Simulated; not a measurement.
Results of a calculation; reference values are marked as such.
Species: Am. Configuration: [Rn] 5f7 7s2. Code: a radial shooting solver on a logarithmic mesh with Libxc functionals. Model: Dirac Kohn-Sham, PBE, spin-unpolarised, spherical densities, point nucleus; open shells are shared between the two j in proportion to 2j + 1. Some entries of the table are withheld. Estimate them.

orbital  occ.  eigenvalue (eV)  <1/r> (bohr^-1)  <r> (bohr)
1s1/2       2        -125336.6            130.7     0.01299
2s1/2       2        -23693.78            33.25         (1)
2p1/2       2        -22861.28            33.10     0.04332
2p3/2       4        -18362.23            23.65     0.05398
3s1/2       2        -6041.088            12.04      0.1401
3p1/2       2        -5664.412            11.92      0.1314
3p3/2       4        -4618.855            9.416      0.1505
3d3/2       4        -4033.597            9.320      0.1295
3d5/2       6        -3825.597            8.834      0.1351
4s1/2       2        -1566.986            5.160      0.3036
4p1/2       2        -1395.985            5.042      0.3015
4p3/2       4        -1118.979            4.183      0.3388
4d3/2       4        -850.1699            4.006      0.3342
4d5/2       6        -799.8280            3.836      0.3451
4f5/2       6        -446.0308            3.581      0.3313
4f7/2       8        -432.5505            3.517      0.3367
5s1/2       2        -351.4459            2.311      0.6265
5p1/2       2        -283.5650            2.196      0.6495
5p3/2       4        -215.4901            1.874      0.7292
5d3/2       4              (2)            1.652      0.8091
5d5/2       6              (3)            1.586      0.8371
6s1/2       2         -50.5707              (4)       1.388
6p1/2       2         -30.9692           0.8491       1.558
6p3/2       4         -20.3806           0.7073       1.825
7s1/2       2          -3.8953           0.3071       4.077
5f5/2       3          -3.0960            1.025       1.339
5f7/2       4          -1.9441           0.9865       1.407

Answer. 
(1) 2s1/2 <r> (bohr): 0.05371
(2) 5d3/2 eigenvalue (eV): -116.7002
(3) 5d5/2 eigenvalue (eV): -106.5765
(4) 6s1/2 <1/r> (bohr^-1): 0.9642

The run behind this needed 0.25 s (wall time) on one thread (processor not recorded).
